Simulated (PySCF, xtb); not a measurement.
1,1-difluoro-2-methylprop-1-ene (C₄H₆F₂), SMILES CC(C)=C(F)F. Atoms are numbered in the order given.

```xyz
12

C      0.0000    -1.2856    -1.4013
C      0.0000     0.0000    -0.6347
C      0.0000     1.2856    -1.4013
C      0.0000     0.0000     0.6960
F      0.0000     1.0782     1.4530
F      0.0000    -1.0782     1.4530
H      0.8856    -1.3476    -2.0558
H      0.0000    -2.1630    -0.7419
H     -0.8856    -1.3476    -2.0558
H      0.0000     2.1630    -0.7419
H     -0.8856     1.3476    -2.0558
H      0.8856     1.3476    -2.0558
```
Charge 0, spin multiplicity 1.

Coordinates come from a PBE0-D3(BJ)/def2-SVP optimisation.

The numbers are results of IEF-PCM-PBE0/def2-SVP (PySCF), not measurements.

The values are the electrostatic part of the solvation free energy, E(continuum) − E(gas) at the gas-phase geometry, in a cavity of scaled van der Waals radii (PySCF's table); cavitation and dispersion terms are not included. In vacuum the orbital gap is 7.82 eV. The dipole moment in vacuum is 1.59 D.

Task: Estimate the values in water (ε = 78.36), n-hexane (ε = 1.88), dichloromethane (ε = 8.93). (An estimate is asked for; the answer gives what the named calculation found.)

Result: 
| solvent | ε | ΔG(elec) (kcal/mol) | dipole (D) | gap (eV) |
|---|---|---|---|---|
| water | 78.36 | -1.3 | 2.04 | 7.85 |
| n-hexane | 1.88 | -0.5 | 1.75 | 7.83 |
| dichloromethane | 8.93 | -1.1 | 1.97 | 7.84 |

For comparison, GFN2-xTB/ALPB(water) (xtb, at the GFN2-xTB geometry, all terms of that model) gives -2.7 kcal/mol.
